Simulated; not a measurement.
Th64+, configuration [Ar] 3d8 (the NIST ground configuration). Calculated with a radial shooting solver on a logarithmic mesh with Libxc functionals: Dirac Kohn-Sham, PBE, spin-unpolarised, spherical densities, point nucleus; open shells are shared between the two j in proportion to 2j + 1.

Radial electron density D(r) = 4 pi r^2 rho(r):

r (bohr)  D(r) (e/bohr)
0.001417          32.16
0.001598          37.30
0.001802          43.07
0.002015          49.05
0.002272          56.09
0.002562          63.78
0.002865          71.46
0.00323           80.16
0.003642          89.17
0.004074          97.68
0.004593          106.6
0.005179          115.1
0.005793          122.2
0.006531          128.6
0.007364          133.4
0.008237          136.0
0.009287          136.8
0.01047           135.5
0.01171           132.6
0.01321           128.3
0.01489           123.8
0.01665           120.2
0.01878           118.5
0.02117           119.8
0.02368           124.5
0.0267            132.8
0.0301            143.5
0.03367           153.7
0.03796           162.2
0.0428            165.5
0.04788           162.4
0.05398           152.8
0.06086           139.1
0.06808           126.2
0.07676           116.8
0.08654           114.6
0.0968            118.8
0.1091            126.1
0.1231            130.1
0.1376            125.8
0.1552            110.5
0.175             86.37
0.1957            60.98
0.2207            36.51
0.2488            18.64
0.2783            8.493
0.3138            3.032
0.3538           0.8719
0.3957           0.2191
0.4461          0.03848
0.503          0.005006
0.5626        0.0005514

D(r) has 3 maxima, at r = 0.00914, 0.0428, 0.123 bohr, and minima at 0.0191, 0.0845 bohr, inside which lie 2.09, 11.21 electrons.

Run time: the calculation behind this took 0.07 s of wall time on one thread (processor not recorded).
